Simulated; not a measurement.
Values are calculated unless marked as measured or tabulated.
All-electron atom: neutral livermorium in [Rn] 5f14 6d10 7s2 7p4 (a chosen configuration; the ground configuration is not known).

Level of theory: scalar-relativistic Kohn-Sham, PBEsol, spin-polarised, spherical densities, point nucleus; open shells are filled with parallel spins first (spin-orbit coupling, left out, can overturn this in heavy ions) (a radial shooting solver on a logarithmic mesh with Libxc functionals).

Energy parts (Ry):
| part | energy |
|---|---|
| total | -103790.3952 |
| kinetic | 146719.6557 |
| electron-nucleus | -285307.8954 |
| Hartree | 36244.7322 |
| exchange-correlation | -1446.8877 |

Orbitals (lengths in bohr, moments of r in powers of bohr; r(max) is where P^2 peaks):
| orbital | occ. | eigenvalue (Ry) | <r^2> | r(max) | <r> |
|---|---|---|---|---|---|
| 1s up | 1 | -15770.92 | 0.0001203 | 0.004633 | 0.009000 |
| 1s down | 1 | -15770.92 | 0.0001203 | 0.004633 | 0.009000 |
| 2s up | 1 | -3274.675 | 0.001746 | 0.03147 | 0.03799 |
| 2s down | 1 | -3274.674 | 0.001746 | 0.03147 | 0.03799 |
| 2p up | 3 | -2359.133 | 0.001945 | 0.03034 | 0.03967 |
| 2p down | 3 | -2359.132 | 0.001945 | 0.03034 | 0.03967 |
| 3s up | 1 | -884.9569 | 0.01153 | 0.09221 | 0.1000 |
| 3s down | 1 | -884.9561 | 0.01153 | 0.09221 | 0.1000 |
| 3p up | 3 | -642.7521 | 0.01457 | 0.1030 | 0.1119 |
| 3p down | 3 | -642.7514 | 0.01457 | 0.1030 | 0.1119 |
| 3d up | 5 | -513.1319 | 0.01255 | 0.08574 | 0.1037 |
| 3d down | 5 | -513.1312 | 0.01255 | 0.08574 | 0.1037 |
| 4s up | 1 | -257.9852 | 0.05154 | 0.2051 | 0.2135 |
| 4s down | 1 | -257.9842 | 0.05154 | 0.2051 | 0.2135 |
| 4p up | 3 | -180.0773 | 0.06806 | 0.2348 | 0.2448 |
| 4p down | 3 | -180.0763 | 0.06806 | 0.2348 | 0.2448 |
| 4d up | 5 | -130.8661 | 0.07359 | 0.2380 | 0.2532 |
| 4d down | 5 | -130.8651 | 0.07359 | 0.2380 | 0.2531 |
| 4f up | 7 | -86.56857 | 0.06588 | 0.1998 | 0.2393 |
| 4f down | 7 | -86.56755 | 0.06588 | 0.1998 | 0.2393 |
| 5s up | 1 | -69.96786 | 0.1961 | 0.4072 | 0.4187 |
| 5s down | 1 | -69.96599 | 0.1961 | 0.4072 | 0.4187 |
| 5p up | 3 | -43.86060 | 0.2725 | 0.4751 | 0.4929 |
| 5p down | 3 | -43.85882 | 0.2725 | 0.4751 | 0.4929 |
| 5d up | 5 | -25.67168 | 0.3462 | 0.5214 | 0.5532 |
| 5d down | 5 | -25.66946 | 0.3462 | 0.5214 | 0.5532 |
| 5f up | 7 | -9.21906 | 0.4737 | 0.5662 | 0.6404 |
| 5f down | 7 | -9.21609 | 0.4736 | 0.5662 | 0.6404 |
| 6s up | 1 | -14.29417 | 0.7753 | 0.7940 | 0.8348 |
| 6s down | 1 | -14.28938 | 0.7754 | 0.7940 | 0.8349 |
| 6p up | 3 | -6.92284 | 1.232 | 0.9737 | 1.051 |
| 6p down | 3 | -6.91848 | 1.231 | 0.9739 | 1.050 |
| 6d up | 5 | -1.93530 | 2.269 | 1.216 | 1.411 |
| 6d down | 5 | -1.91871 | 2.236 | 1.215 | 1.402 |
| 7s up | 1 | -1.64109 | 4.244 | 1.727 | 1.946 |
| 7s down | 1 | -1.58988 | 4.162 | 1.716 | 1.927 |
| 7p up | 3 | -0.41630 | 10.40 | 2.508 | 3.017 |
| 7p down | 1 | -0.33447 | 10.84 | 2.488 | 3.065 |

The highest occupied level is 7p down at -4.551 eV. Spin moment in Bohr magnetons: 2. The density falls to 0.001 e/bohr^3 at r = 4.89 bohr. Summed over all electrons, <r^2> = 96.46 bohr^2, which gives a Langevin (diamagnetic) susceptibility term of -76.4 x 10^-6 cm^3/mol.

Time and hardware: the calculation behind this needed 3.8 s (wall time) on one thread (processor not recorded).
